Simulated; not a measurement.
Minus the highest occupied eigenvalue as an estimate of the ionisation energy, Am40+ to Am59+. The LB94 potential has the -1/r tail that LDA and GGA lack but no energy functional. Method: non-relativistic Kohn-Sham, LB94 model potential, spin-polarised, spherical densities, point nucleus; open shells are filled with parallel spins first (spin-orbit coupling, left out, can overturn this in heavy ions); relativity is left out, which matters for an element this heavy; computed with a radial shooting solver on a logarithmic mesh with Libxc functionals.

| species | configuration | HOMO | -e(HOMO) (eV) | <r> (bohr) | IE, NIST (eV) | kind |
|---|---|---|---|---|---|---|
| Am40+ | [Kr] 4d10 4f9 | 4f down | 1879.1 | 0.302 | 1820 | theory |
| Am41+ | [Kr] 4d10 4f8 | 4f down | 1951.6 | 0.299 | 1900 | theory |
| Am42+ | [Kr] 4d10 4f7 | 4f up | 2038.5 | 0.296 | 1980 | theory |
| Am43+ | [Kr] 4d10 4f6 | 4f up | 2113.5 | 0.293 | 2070 | theory |
| Am44+ | [Kr] 4d10 4f5 | 4f up | 2189.5 | 0.291 | 2160 | theory |
| Am45+ | [Kr] 4d10 4f4 | 4f up | 2266.4 | 0.288 | 2240 | theory |
| Am46+ | [Kr] 4d10 4f3 | 4f up | 2344.3 | 0.286 | 2320 | theory |
| Am47+ | [Kr] 4d10 4f2 | 4f up | 2423.0 | 0.283 | 2410 | theory |
| Am48+ | [Kr] 4d10 4f1 | 4f up | 2502.7 | 0.281 | 2480 | theory |
| Am49+ | [Kr] 4d10 | 4d | 2880.5 | 0.308 | 2874 | theory |
| Am50+ | [Kr] 4d9 | 4d down | 2954.1 | 0.307 | 2946 | theory |
| Am51+ | [Kr] 4d8 | 4d down | 3028.3 | 0.305 | 3021 | theory |
| Am52+ | [Kr] 4d7 | 4d down | 3102.9 | 0.303 | 3101 | theory |
| Am53+ | [Kr] 4d6 | 4d down | 3178.1 | 0.301 | 3178 | theory |
| Am54+ | [Kr] 4d5 | 4d up | 3265.3 | 0.300 | 3251 | theory |
| Am55+ | [Kr] 4d4 | 4d up | 3342.0 | 0.299 | 3402 | theory |
| Am56+ | [Kr] 4d3 | 4d up | 3419.2 | 0.297 | 3479 | theory |
| Am57+ | [Kr] 4d2 | 4d up | 3496.9 | 0.295 | 3563 | theory |
| Am58+ | [Kr] 4d1 | 4d up | 3575.1 | 0.294 | 3641 | theory |
| Am59+ | [Kr] | 4p | 3871.7 | 0.307 | 3956 | theory |

Reference values: NIST Atomic Spectra Database (exp. = measured, semi-emp. = semi-empirical, theory = theoretical value adopted there). Relativity is left out here, which matters for elements this heavy. Open shells are spherical and high-spin; term and fine-structure splittings are not resolved.

Timing: 20 timed runs behind this took 0.14 to 0.17 s of wall time each (median 0.15 s), on one thread (processor not recorded).
